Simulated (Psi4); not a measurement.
The aim was a calculation of Al, charge -1, triplet (a gas-phase anion, which may not be bound at this level) with Psi4 1.11 with CCSD/6-31G*.

Here is a job for Psi4.
```
memory 2 GB

molecule {
-1 3
Al    0.00000000    0.00000000    0.00000000
}

set {
  basis 6-31g*
  reference uhf
  scf_type ri
}

energy('ccsd')
print_variables()
```

Output, abridged:

```
Traceback (most recent call last):
  File "psi4", line 375, in <module>
  File "<string>", line 22, in <module>

RuntimeError:
Fatal Error: RI is not a valid choice
The most recent 5 function calls were:

psi::PsiException::PsiException(std::__cxx11::basic_string<char, std::char_traits<char>, std::allocator<char> >, char const*, int)
psi::Data::assign(std::__cxx11::basic_string<char, std::char_traits<char>, std::allocator<char> >)
psi::Options::set_global_str(std::__cxx11::basic_string<char, std::char_traits<char>, std::allocator<char> > const&, std::__cxx11::basic_string<char, std::char_traits<char>, std::allocator<char> > const&)

Printing out the relevant lines from the Psithon --> Python processed input file:
    Al    0.00000000    0.00000000    0.00000000
    """)
    core.IO.set_default_namespace("")
    core.set_global_option("BASIS", "6-31g*")
    core.set_global_option("REFERENCE", "uhf")
--> core.set_global_option("SCF_TYPE", "ri")
    energy('ccsd')
    print_variables()

!----------------------------------------------------------------------------------!
!                                                                                  !
! Fatal Error: RI is not a valid choice                                            !
! The most recent 5 function calls were:                                           !
! psi::PsiException::PsiException(std::__cxx11::basic_string<char,                 !
!     std::char_traits<char>, std::allocator<char> >, char const*, int)            !
! psi::Data::assign(std::__cxx11::basic_string<char, std::char_traits<char>,       !
!     std::allocator<char> >)                                                      !
! psi::Options::set_global_str(std::__cxx11::basic_string<char,                    !
!     std::char_traits<char>, std::allocator<char> > const&,                       !
!     std::__cxx11::basic_string<char, std::char_traits<char>,                     !
!     std::allocator<char> > const&)                                               !
!                                                                                  !
!----------------------------------------------------------------------------------!
```

Q: What went wrong, and how is it mended?

A: scf_type has a value that isn't offered. The program stops before any SCF cycle: `Fatal Error: RI is not a valid choice`. Mend: df, pk, direct or cd, or the default.
```diff
   reference uhf
-  scf_type ri
 }
```
The mended run converges to -241.90030 Eh.
